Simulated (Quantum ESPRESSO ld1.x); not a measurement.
Results of a calculation; reference values are marked as such.
Species: Pr XX. Configuration: [Kr] 4d4 (the NIST ground configuration). Level of theory: Dirac Kohn-Sham, relativistic LDA (MacDonald-Vosko exchange, VWN5 correlation), spin-unpolarised, spherical densities, point nucleus; open shells are shared between the two j in proportion to 2j + 1 (ld1.x of Quantum ESPRESSO 7.5).

Spin-orbit splittings of the eigenvalues, e(l+1/2) - e(l-1/2), with zeta = 2 splitting/(2l+1) and mean radii in bohr:

| shell | occ. | splitting (eV) | zeta (eV) | <r> j=l-1/2 | <r> j=l+1/2 |
|---|---|---|---|---|---|
| 2p | 6 | 477.4 | 318.3 | 0.08624 | 0.09251 |
| 3p | 6 | 95.74 | 63.83 | 0.2609 | 0.2730 |
| 3d | 10 | 20.86 | 8.346 | 0.2435 | 0.2472 |
| 4p | 6 | 24.49 | 16.33 | 0.5972 | 0.6182 |
| 4d | 4 | 4.899 | 1.959 | 0.6308 | 0.6371 |

Time and hardware: the run behind this took 1.1 s on one thread (processor not recorded).
